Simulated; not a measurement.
Reaction (redistribution): `CB(C)[SiH2]Cl` + `[SiH3][SiH2][NH][GeH3]` → `C[B](C)[GeH3]` + `[SiH3][SiH2]N[SiH2]Cl`

Program: an electronic-structure code. Geometries: PBE0-D4/def2-TZVP. ΔE: electronic, gas phase. CCSD(T)/CBS adds triple-zeta CCSD(T) − MP2 to the extrapolated MP2 energy (def2 sets, frozen cores). DFT in def2-TZVPP. For Ge outer-core shells are correlated without core-valence functions, which leaves a few kJ/mol of doubt a bond. Scalar relativity is left out up to krypton. One conformer a species, not always the lowest.

`CB(C)[SiH2]Cl`:

```xyz
13

C     1.432    0.311    0.761
B     0.184   -0.012   -0.108
C     0.312   -0.388   -1.618
Si   -1.674    0.031    0.695
Cl   -1.686    0.767    2.634
H     1.638   -0.617    1.320
H     2.337    0.542    0.192
H     1.264    1.069    1.530
H    -0.507   -0.974   -2.042
H     0.302    0.579   -2.147
H     1.268   -0.857   -1.871
H    -2.604    0.884   -0.095
H    -2.267   -1.334    0.749
```

`[SiH3][SiH2][NH][GeH3]`:

Z-matrix (Å, degrees):
```
Si
Si 1 2.343
H 1 1.488 2 111.1
H 1 1.489 2 111.0 3 -121.1
H 1 1.491 2 109.7 3 119.4
N 2 1.723 1 110.1 3 -65.7
H 2 1.489 1 110.6 3 52.5
H 2 1.496 1 108.2 3 168.9
Ge 6 1.841 2 126.9 1 150.4
H 6 1.009 2 116.9 1 -46.4
H 9 1.538 6 108.1 2 -152.1
H 9 1.534 6 106.6 2 -32.2
H 9 1.543 6 111.8 2 87.8
```

`C[B](C)[GeH3]`:

Cartesian coordinates in Å:
```
C 0.078 -1.682 -0.085
B -0.157 -0.146 0.024
C -1.575 0.438 0.304
Ge 1.436 1.171 -0.208
H 0.848 -1.978 -0.801
H 0.472 -1.981 0.901
H -0.830 -2.269 -0.249
H -2.252 -0.262 0.803
H -2.006 0.617 -0.696
H -1.599 1.403 0.814
H 1.658 2.006 1.072
H 2.778 0.491 -0.546
H 1.150 2.190 -1.333
```

`[SiH3][SiH2]N[SiH2]Cl`:

Z-matrix (Å, degrees):
```
Si
Si 1 2.343
H 1 1.487 2 111.4
H 1 1.487 2 111.6 3 122.3
H 1 1.489 2 107.0 3 -118.8
N 2 1.740 1 110.9 3 -58.5
H 2 1.490 1 109.7 3 -179.6
H 2 1.491 1 108.7 3 64.1
Si 6 1.706 2 127.6 1 14.6
H 6 1.012 2 115.5 1 -179.4
Cl 9 2.064 6 113.5 2 81.0
H 9 1.479 6 108.5 2 -36.6
H 9 1.479 6 109.7 2 -160.3
```

```json
{"level": "PBE-D4", "ΔE (kJ/mol)": "-69.3", "difference from CCSD(T)/CBS": "5.7"}
{"level": "ωB97M-V", "ΔE (kJ/mol)": "-75.4", "difference from CCSD(T)/CBS": "-0.4"}
{"level": "PBE0", "ΔE (kJ/mol)": "-68.1", "difference from CCSD(T)/CBS": "6.9"}
{"level": "HF/def2-TZVPP", "ΔE (kJ/mol)": "-63.9", "difference from CCSD(T)/CBS": "11.1"}
{"level": "MP2/def2-TZVPP", "ΔE (kJ/mol)": "-74.4", "difference from CCSD(T)/CBS": "0.6"}
{"level": "SCS-MP2/def2-TZVPP", "ΔE (kJ/mol)": "-70.3", "difference from CCSD(T)/CBS": "4.7"}
{"level": "CCSD/def2-TZVPP", "ΔE (kJ/mol)": "-70.7", "difference from CCSD(T)/CBS": "4.3"}
{"level": "CCSD(T)/def2-TZVPP", "ΔE (kJ/mol)": "-71.1", "difference from CCSD(T)/CBS": "3.9"}
{"level": "HF/def2-QZVPP", "ΔE (kJ/mol)": "-63.9", "difference from CCSD(T)/CBS": "11.1"}
{"level": "MP2/CBS(def2)", "ΔE (kJ/mol)": "-78.3", "difference from CCSD(T)/CBS": "-3.3"}
{"level": "CCSD(T)/CBS", "ΔE (kJ/mol)": "-75.0", "difference from CCSD(T)/CBS": "0"}
```

Largest T1 diagnostic among the species: 0.012.

The D4 term adds −5.0 kJ/mol with B3LYP and −2.8 kJ/mol with PBE0; it sums over pairs of atoms, weighted by their polarisabilities, and B3LYP, whose exchange is more repulsive, gets the larger term. In def2-TZVPP, CCSD(T) changes the Hartree–Fock value by −7.2 kJ/mol (the triples alone add −0.4 kJ/mol) and MP2 changes it by −10.5 kJ/mol.

B3LYP here is the variant with VWN-RPA as its local correlation; programs differ in this.

CCSD(T)/CBS has its own doubt, a few kJ/mol and more with outer-core shells, so smaller differences from it don't rank the levels.

Wall times of runs on species here (13 atoms): PBE-D4/def2-TZVPP single point (4 runs), 1.2 to 5.5 s each; PBE0-D4/def2-TZVPP single point (4 runs), 1.6 to 8 s each; wB97M-V/def2-TZVPP single point (4 runs), 4.9 to 21 s each; MP2/def2-QZVPP single point (4 runs), 12 to 43 s each; PBE0-D4/def2-TZVP vibrational analysis (3 runs), 79 s to 6.3 min each; CCSD(T)/def2-TZVPP single point (4 runs), 84 s to 8.8 min each. They ran on 4 threads of AMD EPYC 9R45 or Arm Neoverse V1 (where recorded). Some hosts were shared, so the times are rough. The program was a development build.
